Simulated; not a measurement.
Several starts with the same atoms were relaxed. SiH(CH3)3. Multiplicity 1 throughout.

Level of theory: PBE0/def2-TZVP, restricted.

|  | start | first stationary point | final structure | point group | ΔE (kcal/mol) |
|---|---|---|---|---|---|
| A | trigonal monopyramidal, C at the apex | minimum | same bonds, tetrahedral | C3v | 0.0 |
| B | tetrahedral | first-order saddle (Cs; tetrahedral; against the end: another conformation, C–Si–C–H torsions 1/59° against 59°) | same bonds, tetrahedral | C3v | 0.0 |
| C | square pyramidal with the centre at the apex | minimum | same bonds, tetrahedral | C3v | 0.0 |
| D | square pyramidal with the centre at the apex | minimum | same bonds, tetrahedral | C3v | 0.0 |
| E | square planar, trans C/C, C/H | minimum | same bonds, tetrahedral | C3v | 0.0 |
| F | seesaw, trans C/H | minimum | same bonds, tetrahedral | C3v | 0.0 |
| G | square planar, trans C/C, C/H | minimum | same bonds, tetrahedral | C3v | 0.0 |

A symmetric start tends to keep its symmetry and may stop on a saddle point; such points were followed down their imaginary modes. ΔE is the electronic energy of the final structure above the lowest one found. Bonds are judged by distance (1.2 times the sum of covalent radii, 1.32 for bridging hydrogen, 1.5 where pieces are held stiffly; atoms across a flat four-ring of two O, N, S or halogen bridges, and doubly bridged s-block atoms, are not joined). An optimiser finds the nearest stationary point, so a lower structure may exist.
